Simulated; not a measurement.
Values are calculated unless marked as measured or tabulated.
The einsteinium ion Es86+, configuration [Ne] 3s2 3p1.

Code: a radial shooting solver on a logarithmic mesh with Libxc functionals. Model: non-relativistic Kohn-Sham, TPSS, spin-polarised, spherical densities, point nucleus; open shells are filled with parallel spins first (spin-orbit coupling, left out, can overturn this in heavy ions); meta-GGA in the generalised Kohn-Sham scheme; relativity is left out, which matters for an element this heavy.

Energy parts (hartree):
part                       energy
total                 -20110.3257
kinetic                20109.7641
electron-nucleus      -41319.4887
Hartree                 1284.4240
exchange-correlation    -185.0251

Orbitals (lengths in bohr, moments of r in powers of bohr; <r^-3> diverges for s and p1/2; r(90%) holds 90 % of the orbital's charge):
\begin{tabular}{lrrrrrr}
orbital & occ. & eigenvalue (hartree) & r(90%) & <1/r> & <r^2> & <r^-3> \\ \hline
1s up & 1 & -4614.727 & 0.0271 & 98.48 & 0.0003108 & - \\
1s down & 1 & -4614.531 & 0.0271 & 98.49 & 0.0003108 & - \\
2s up & 1 & -1054.221 & 0.0959 & 23.75 & 0.004619 & - \\
2s down & 1 & -1054.083 & 0.0959 & 23.75 & 0.004616 & - \\
2p up & 3 & -1035.454 & 0.0850 & 23.72 & 0.003376 & 36260 \\
2p down & 3 & -1035.246 & 0.0850 & 23.72 & 0.003376 & 36250 \\
3s up & 1 & -447.7955 & 0.210 & 10.20 & 0.02408 & - \\
3s down & 1 & -446.9547 & 0.210 & 10.19 & 0.02411 & - \\
3p up & 1 & -440.7205 & 0.201 & 10.16 & 0.02149 & 9942 \\
3p down & 0 & -439.8741 & 0.201 & 10.15 & 0.02151 & 9939 \\
\end{tabular}

The highest occupied level is 3p up at -11992.6 eV. Spin moment in Bohr magnetons: 1. The spin density at the nucleus is 9.36 e/bohr^3 (1s -7.85, 2s -2.13, 3s 19.35). The density falls to 0.001 e/bohr^3 at r = 0.42 bohr.

The calculation behind this took 0.08 s of wall time on one thread (processor not recorded).
